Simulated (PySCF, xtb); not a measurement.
Al(H)(OH)2(AsH3) (AlAsH6O2), SMILES [AsH3].[OH][AlH][OH] (of its parts, which are bonded in the computed structure), neutral, multiplicity 1. Other conformers were not sampled.

Harmonic wavenumbers (cm⁻¹) from GFN2-xTB run with xtb at its own minimum, in rising order: 61, 111, 121, 138, 170, 194, 217, 358, 417, 439, 448, 519, 640, 751, 928, 972, 1013, 1028, 1849, 1949, 1972, 2000, 3774, 3782.

Task: What does B3LYP-D3(BJ)/def2-SVP (PySCF) give at its own minimum? (The exact figures need the calculation; the answer reports its results.)

Result: 60, 93, 117, 148, 226, 264, 271, 307, 317, 537, 582, 603, 701, 770, 898, 927, 1014, 1015, 1952, 2216, 2250, 2262, 3908, 3923. Paired by order, the mean absolute difference is 85 cm⁻¹ and the zero-point energies are 34.1 and 36.3 kcal/mol.
